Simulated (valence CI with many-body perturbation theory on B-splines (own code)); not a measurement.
Values are calculated unless marked as measured or tabulated.
# A CI+MBPT run for Cn8+

Level of theory: configuration interaction combined with many-body perturbation theory (CI+MBPT): four valence electrons over a frozen Dirac-Fock core [Rn] 5f14, radial functions for each j: 6 s, 6 p, 5 d, 5 f, 1 g, with the one-electron correlation potential Σ1 (screened to all orders), the two-electron term Σ2, the three-electron term Σ3, Breit, model QED; selected single and double excitations, second order for the rest, scaled by the run's own slope (own B-spline code, finite nucleus).

Command, and the settings that its task file holds:

```sh
python run_cv.py task.json out
```

```
atom Cn  Z=112  mass_number=285  rms_radius_fm=6.0716
core [Rn] 5f14
valence 6d4
avg = 1
basis = S
breit = 1
cap = 10000
capref = 1200
cscale = 1
de = 0.0
dress = 0
eps = 2e-08
extrap = 1
h = 0.8
hh = 1
l2 = 3
lcore = 6
maxit = 60
n2 = 5
natural = 1
nlev = 20
nno = [3, 3, 3, 3, 1]
nroot = 26
nsp = [3, 3, 2, 2, 0]
pt2 = 1
qed = 1
rpa = 1
s1 = 1
s2 = 1
s3 = 1
screen = 1
tol = 2e-05
whole = 1
```

It took 67 s on 1 thread of Intel(R) Xeon(R) Platinum 8259CL CPU @ 2.50GHz (Skylake/Cascade Lake) (shared host).

Log. The first blocks belong to the next ion, which gives the ionisation energy. Fields: 2J, parity (1 odd), roots, reference size, generating configurations, candidates as configurations/state functions, variational space P, stored matrix elements, Davidson steps; e2 is the range of second-order energies in hartree. The first line gives the box (bohr), its intervals, the orbitals and the steps of their self-consistent field. Window is the range of levels sought, series limit the energy at which the first omitted orbital would enter, core excitation an estimate of the first excitation out of the core, left out the lowest levels not solved, and shifts from estimates the range by which levels moved from their first estimate, all in cm⁻¹.

```
rmax 12.7 intervals 35 orbitals 40 references ['6d4', '6d3 7s', '6d3 7p', '6d2 7s2', '6d3 6f'] scf 6 t 1.3
2J=3 par=0 roots 2 ref 36 generators 7 cand 1478/3248 P 436/1000 nnz 0 it 0
2J=3 par=0 roots 2 ref 36 generators 19 cand 2952/6804 P 888/2098 nnz 0 it 5
   second order: generators 37 cand 3732/8170 e2 -0.00001 -0.00001
reference levels 487, estimated 34, window 116219 1/cm; series limit 600066, core excitation 380756
2J=0 par=0 roots 4 ref 9 generators 7 cand 1550/2798 P 1242/2281 nnz 0 it 4
2J=0 par=0 roots 4 ref 9 generators 26 cand 7315/16191 P 2252/4739 nnz 2e+06 it 6
   second order: generators 62 cand 13907/31339 e2 -0.00005 -0.00002
2J=2 par=0 roots 4 ref 12 generators 9 cand 3283/16401 P 770/3509 nnz 2.6e+06 it 4
2J=2 par=0 roots 4 ref 12 generators 27 cand 8593/53012 P 1682/8472 nnz 9.2e+06 it 7
   second order: generators 66 cand 16010/95017 e2 -0.00008 -0.00003
2J=4 par=0 roots 6 ref 21 generators 11 cand 4592/36441 P 578/3527 nnz 2.7e+06 it 4
2J=4 par=0 roots 6 ref 21 generators 33 cand 8969/75518 P 1517/9998 nnz 1.5e+07 it 8
   second order: generators 74 cand 16498/137929 e2 -0.00013 -0.00005
2J=8 par=0 roots 6 ref 15 generators 10 cand 3501/29997 P 509/3519 nnz 3.1e+06 it 5
2J=8 par=0 roots 6 ref 15 generators 30 cand 9605/97652 P 1421/9984 nnz 1.6e+07 it 8
   second order: generators 75 cand 16300/158463 e2 -0.00016 -0.00005
2J=6 par=0 roots 5 ref 15 generators 6 cand 2670/21599 P 464/3500 nnz 3.2e+06 it 4
2J=6 par=0 roots 5 ref 15 generators 25 cand 8724/87894 P 1293/9990 nnz 1.7e+07 it 8
   second order: generators 66 cand 15016/148048 e2 -0.00012 -0.00006
2J=10 par=0 roots 2 ref 6 generators 3 cand 1325/5854 P 546/3504 nnz 3.3e+06 it 4
2J=10 par=0 roots 2 ref 6 generators 17 cand 5943/53094 P 1141/7668 nnz 1e+07 it 5
   second order: generators 40 cand 11530/106874 e2 -0.00007 -0.00006
2J=12 par=0 roots 2 ref 3 generators 3 cand 1184/10654 P 778/3504 nnz 3e+06 it 4
2J=12 par=0 roots 2 ref 3 generators 13 cand 5190/37292 P 1104/5835 nnz 5.8e+06 it 5
   second order: generators 38 cand 11497/87073 e2 -0.00006 -0.00006
left out: unestimated 168669, estimated 139590, shifts from estimates -34 to 4
operators 8.0
```

The Davidson iterations converged. The settings are bad on purpose, so the numbers may not be properties of the ion.

No measured spectrum was set against this ion. As an estimate, terms of the open shell hold to 2 to 4 % of their energy, and close levels can change places; different configurations can be misplaced against each other by 1,000 to 8,000 cm⁻¹. Only levels of the ground parity were solved; by the run's estimate the other parity begins above the list, which can be wrong where configurations are misplaced. The start configuration was taken from a lighter ion of the sequence.

- Valence energy: -21.55485 hartree
- Ionisation energy: 121.52 eV
- Reference configurations for the orbitals: 6d4, 6d3 7s, 6d3 7p, 6d2 7s2, 6d3 6f
- Radial orbitals: 40
- Box radius: 12.73 bohr
- Largest variational space: 9998
- Lowest levels: (6d3/2^4) J=0 0.0, (6d3/2^3 6d5/2) J=1 28974, (6d3/2^3 6d5/2) J=2 41186, (6d3/2^3 6d5/2) J=4 42273, (6d3/2^3 6d5/2) J=3 45433, (6d3/2^2 6d5/2^2) J=0 67888, (6d3/2^2 6d5/2^2) J=2 [a] 69826, (6d3/2^2 6d5/2^2) J=4 [a] 70967, (6d3/2^2 6d5/2^2) J=3 [a] 72279, (6d3/2^2 6d5/2^2) J=5 77471, (6d3/2^2 6d5/2^2) J=1 79082, (6d3/2^2 6d5/2^2) J=6 81256, (6d3/2^2 6d5/2^2) J=3 [b] 84599, (6d3/2^2 6d5/2^2) J=2 [b] 85049 cm⁻¹

Levels are named by their leading jj configuration (3d3/2^4 stands for four electrons in 3d with j = 3/2), which in mixed levels can hold well under half, so a name can repeat and another be missing. Letters in brackets count levels of one name in rising energy.
